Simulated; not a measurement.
Results of a calculation; reference values are marked as such.
Ts, 117 electrons, occupied as [Rn] 5f14 6d10 7s2 7p5 (a chosen configuration; the ground configuration is not known).

Code: a radial shooting solver on a logarithmic mesh with Libxc functionals. Model: Dirac Kohn-Sham, LDA (Slater exchange, Perdew-Wang correlation), spin-unpolarised, spherical densities, finite nucleus; open shells fill j = l - 1/2 first; Fermi nuclear charge, rms radius 6.13 fm (estimated from 0.836 A^(1/3) + 0.57 fm).

Energy parts (Ry):
| part | energy |
|---|---|
| total | -107000.9596 |
| kinetic | 161414.3462 |
| electron-nucleus | -304362.3158 |
| Hartree | 37436.2410 |
| exchange-correlation | -1489.2309 |

Orbitals (lengths in bohr, moments of r in powers of bohr; <r^-3> diverges for s and p1/2):
| orbital | occ. | eigenvalue (Ry) | <r^-3> |
|---|---|---|---|
| 1s1/2 | 2 | -15879.00 | - |
| 2s1/2 | 2 | -3300.702 | - |
| 2p1/2 | 2 | -3234.839 | - |
| 2p3/2 | 4 | -2205.119 | 88040 |
| 3s1/2 | 2 | -894.3419 | - |
| 3p1/2 | 2 | -858.3340 | - |
| 3p3/2 | 4 | -607.3994 | 24470 |
| 3d3/2 | 4 | -547.1150 | 4450 |
| 3d5/2 | 6 | -506.8651 | 2836 |
| 4s1/2 | 2 | -261.8228 | - |
| 4p1/2 | 2 | -243.3178 | - |
| 4p3/2 | 4 | -170.7301 | 7323 |
| 4d3/2 | 4 | -141.1092 | 1315 |
| 4d5/2 | 6 | -130.0147 | 804.7 |
| 4f5/2 | 6 | -91.26082 | 222.2 |
| 4f7/2 | 8 | -87.94782 | 199.2 |
| 5s1/2 | 2 | -71.58996 | - |
| 5p1/2 | 2 | -62.97210 | - |
| 5p3/2 | 4 | -41.40777 | 2171 |
| 5d3/2 | 4 | -28.65186 | 358.1 |
| 5d5/2 | 6 | -25.71025 | 214.2 |
| 6s1/2 | 2 | -14.90465 | - |
| 6p1/2 | 2 | -11.55558 | - |
| 5f5/2 | 6 | -10.43176 | 46.61 |
| 5f7/2 | 8 | -9.75815 | 41.11 |
| 6p3/2 | 4 | -6.51045 | 480.5 |
| 6d3/2 | 4 | -2.47797 | 58.09 |
| 6d5/2 | 6 | -2.01651 | 32.87 |
| 7s1/2 | 2 | -1.74214 | - |
| 7p1/2 | 2 | -0.90897 | - |
| 7p3/2 | 3 | -0.35049 | 42.51 |

The highest occupied level is 7p3/2 at -4.769 eV. The density falls to 0.001 e/bohr^3 at r = 4.88 bohr.

Run time: the calculation behind this took 0.23 s of wall time on one thread (processor not recorded).
